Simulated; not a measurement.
Values are calculated unless marked as measured or tabulated.
Kinetic energies: the exact non-interacting value of the Kohn-Sham orbitals and orbital-free approximations, in hartree. Species: Ac2+ [Rn] 7s1; Ne3+ [He] 2s2 2p3; Cl2+ [Ne] 3s2 3p3; Mn [Ar] 3d5 4s2; Rn3+ [Hg] 6p3. Code: a radial shooting solver on a logarithmic mesh with Libxc functionals. Model: non-relativistic Kohn-Sham, exchange-only LDA, spin-polarised, spherical densities, point nucleus. Every spin shell is full or empty, so the densities are truly spherical. Functionals are evaluated on that one density, not self-consistently.

functional         Ac2+     Ne3+     Cl2+       Mn     Rn3+
exact           23706.6  123.043  456.103  1146.58  21850.3
Thomas-Fermi      22652   112.41   423.32   1070.5    20868
von Weizsacker   8092.2   92.862   272.59   603.67   7545.5
TF + vW           30745   205.27   695.92   1674.1    28413
TF + vW/9         23552   122.73   453.61   1137.5    21706
TF + vW/5         24271   130.98   477.84   1191.2    22377
LC94              23715   123.17   456.81   1146.2    21858
APBEK             23720   123.27   457.38   1147.4    21863
revAPBEK          23751   123.96   458.96   1150.5    21891
Perdew 92         23553   122.75   453.67   1137.7    21708
Thakkar           23518   123.16   455.75   1141.9    21678
Pearson           23518   119.62   449.23   1131.1    21674
LKT               27330   173.78   592.87   1437.4    25234
PG1               26528   165.71   566.68   1378.3    24486
DePristo-Kress    23662   122.40   456.39   1145.3    21809
Ernzerhof         23598   124.36   456.38   1142.6    21750

Cost: 5 timed runs behind this took 0.12 to 0.43 s of wall time each (median 0.23 s), on one thread (processor not recorded).
